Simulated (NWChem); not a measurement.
```csv
,SMILES,formula,geometry optimised at
A,Cl[SiH](Cl)Br,SiHBrCl2,PBE0/def2-SVP
B,F[SiH](Cl)Cl,SiHCl2F,PBE0/def2-SVP
C,Cl[SiH](Cl)I,SiHICl2,PBE0/def2-SVP
D,Cl[SiH](Cl)Cl,SiHCl3,PBE0/def2-SVP
```

Question: Rank by static isotropic polarisability, lowest first, as NWChem gives it at PBE/def2-SVPD; def2 core potentials past Kr.

Answer: B (53.8 bohr³), D (68.2 bohr³), A (76.5 bohr³), C (91.3 bohr³)
